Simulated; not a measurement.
Reactions of CH5NOSi (`N[SiH2]C=O`).

Computed with an electronic-structure code on PBE0-D4/def2-TZVP structures; ΔE is electronic, products minus reactants. CCSD(T)/CBS adds triple-zeta CCSD(T) − MP2 to the extrapolated MP2 energy (def2 sets, frozen cores). This one scheme is used for every species. DFT in def2-TZVPP. For Br, Ge outer-core shells are correlated without core-valence functions, which leaves a few kJ/mol of doubt a bond. Scalar relativity is left out up to krypton. One conformer a species, not always the lowest.

```tsv
reaction	B2PLYP (kJ/mol)	MP2/CBS(def2) (kJ/mol)	PBE-D4 (kJ/mol)
`N[SiH2]C=O` + `O[SiH2][SiH3]` → `N[SiH2]O[SiH2][SiH3]` + `C=O`	-144	-150	-128
`N[SiH2]C=O` + `[SiH3][SiH2]Cl` → `O=C[SiH]([SiH3])Cl` + `N[SiH3]`	2	2	1
`N[SiH2]C=O` + `NC(=O)CO` → `N[SiH2]CO` + `NC(=O)C=O`	-11	-12	-14
`N[SiH2]C=O` + CH₃OH → `CO[SiH2]N` + `C=O`	-126	-129	-109
`N[SiH2]C=O` + `CC(C)OB(N)F` → `O=C[SiH2]F` + `CC(C)OB(N)N`	-11	-17	-9
`N[SiH2]C=O` + `N=CBr` → `N=C(Br)C=O` + `N[SiH3]`	-21	-23	-21
`N[SiH2]C=O` + `[SiH3]S[CH2][GeH3]` → `N[SiH2]CS[SiH3]` + `O=[CH][GeH3]`	-7	-3	-10
`N[SiH2]C=O` + `[CH3][GeH2][F]` → `C[SiH2]C=O` + `[NH2][GeH2][F]`	21	23	17
`N[SiH2]C=O` + `FC(Cl)Cl` → `N[SiH2]C(Cl)Cl` + `O=CF`	-103	-115	-102
`N[SiH2]C=O` + `SS` → `N[SiH2]SS` + `C=O`	-83	-95	-84
```

Q: Give the CCSD(T)/CBS values in the same order. (Best estimate.)

A: The calculation gave: -146, 3, -9, -124, -14, -19, -4, 22, -105, -87 kJ/mol.

Largest T1 diagnostic: 0.016, for `NC(=O)C=O`.

Wall-clock times of runs on species here (4 to 18 atoms): PBE-D4/def2-TZVPP single point (28 runs), 0.4 to 11 s each on 2 to 4 threads, plus one NVIDIA H100 GPU for 4 of the runs; PBE0-D4/def2-TZVP vibrational analysis (21 runs), 4 s to 3.5 min each on 2 to 4 threads, plus one NVIDIA H100 GPU for one of the runs. They ran on various AMD EPYC, Arm Neoverse and Intel Xeon processors (where recorded). Some hosts and some GPUs were shared, and the program was a development build.
